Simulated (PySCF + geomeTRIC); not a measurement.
A geometry relaxed with B3LYP-D3(BJ)/def2-TZVP (PySCF + geomeTRIC), charge 0, multiplicity 1:

```xyz
11

H     -2.0885     0.1839     1.2878
H      0.9854     1.1921    -0.9061
H      1.3034    -1.5595     0.0584
C      0.6709    -0.7301    -0.2553
N      1.4963     0.4171    -0.5054
H     -1.0502     1.2961     0.3782
C     -1.3706     0.2514     0.4721
H     -1.8649    -0.0478    -0.4621
O     -0.2983    -0.6105     0.7837
H      1.9664     0.7310     0.3346
H      0.1666    -0.9989    -1.1912
```

Question: Write the SMILES of this molecule.

Answer: `COCN`
